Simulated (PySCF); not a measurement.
Stepwise substitution at one centre (In N(CH3)2-I). Isolated molecules, 0 K electronic values unless said otherwise. One relaxed conformer stands for each flexible species; it need not be the lowest. Strings in code marks are SMILES.

The S1–T1 gap (TDA) from two functionals at the same geometries (PBE0-D3(BJ)/def2-SVP), both in PySCF: PBE-D3(BJ)/def2-TZVP and ωB97X-D3(BJ)/def2-TZVP. Excitations are Tamm–Dancoff values on a coarser integration grid. The basis has no diffuse functions, so Rydberg states are missing or too high.

| species | PBE-D3(BJ)/def2-TZVP (eV) |
|---|---|
| 0 of 3 N(CH3)2 replaced by I (`[N](C)([In]([N](C)C)[N](C)C)C`) | 0.32 |
| 1 of 3 N(CH3)2 replaced by I (`C[N](C)[In]([I])[N](C)C` (C–N–In–I torsion -178°, I–In–N–C torsion 2°)) | 0.30 |
| 2 of 3 N(CH3)2 replaced by I (`[In]([I])([I])[N](C)C` (C–N–In–I torsion 180°)) | 0.30 |
| 3 of 3 N(CH3)2 replaced by I (`[I][In]([I])[I]`) | 0.27 |

Task: What does ωB97X-D3(BJ)/def2-TZVP give for each?

Result: 
- 0 of 3 N(CH3)2 replaced by I (`[N](C)([In]([N](C)C)[N](C)C)C`): 0.40
- 1 of 3 N(CH3)2 replaced by I (`C[N](C)[In]([I])[N](C)C` (C–N–In–I torsion -178°, I–In–N–C torsion 2°)): 0.39
- 2 of 3 N(CH3)2 replaced by I (`[In]([I])([I])[N](C)C` (C–N–In–I torsion 180°)): 0.37
- 3 of 3 N(CH3)2 replaced by I (`[I][In]([I])[I]`): 0.35
Over these rows, drawn at random from the members with no instability flagged (it was tested for open shells, ions and some series alone), PBE minus ωB97X-D3(BJ): mean -0.08 eV, from -0.09 eV to -0.08 eV.
